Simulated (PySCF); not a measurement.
methoxy(methylsulfanyl)methane (C3H8OS), SMILES O(CSC)C. Atoms are numbered in the order given.

```xyz
13

C      1.6011    -1.2138     0.1462
O      1.6313     0.1452     0.5035
C      0.3836     0.6926     0.7763
S     -0.8128     0.7551    -0.6217
C     -1.8335    -0.7104    -0.2888
H      1.0906    -1.8288     0.9167
H      1.0877    -1.3626    -0.8224
H      2.6420    -1.5524     0.0533
H      0.5596     1.7377     1.0696
H     -0.1285     0.1626     1.6080
H     -2.2449    -0.6823     0.7323
H     -1.2857    -1.6526    -0.4418
H     -2.6725    -0.6750    -0.9988
```
Charge 0, spin multiplicity 1.

Coordinates come from a r2SCAN-D4/def2-SVP optimisation. Other conformers were not sampled.

Two levels are set side by side: PBE/pcSseg-1 (PySCF) and KT2/pcSseg-1 (PySCF). GIAO shifts against H2O (¹⁷O), H2S (³³S), TMS (¹H), TMS (¹³C) at the same level; non-relativistic, no solvent, atoms listed together averaged. Differences are taken from unrounded values.

```tsv
quantity	KT2
δ(¹³C) of C1 (ppm)	59.0
δ(¹⁷O) of O2 (ppm)	71.1
δ(¹³C) of C3 (ppm)	90.3
δ(³³S) of S4 (ppm)	197.7
δ(¹³C) of C5 (ppm)	28.2
```

### Question
What does PBE give, and how far is it from KT2? (An estimate is asked for; the answer gives what the named calculation found.)

### Answer

```csv
quantity,PBE,PBE minus KT2
δ(¹³C) of C1 (ppm),60.4,1.3
δ(¹⁷O) of O2 (ppm),73.0,1.9
δ(¹³C) of C3 (ppm),92.5,2.3
δ(³³S) of S4 (ppm),205.0,7.3
δ(¹³C) of C5 (ppm),28.7,0.6
```

Rough cost on one machine, each run with all the roots and properties that it gave: KT2 against PBE within a factor of 2.
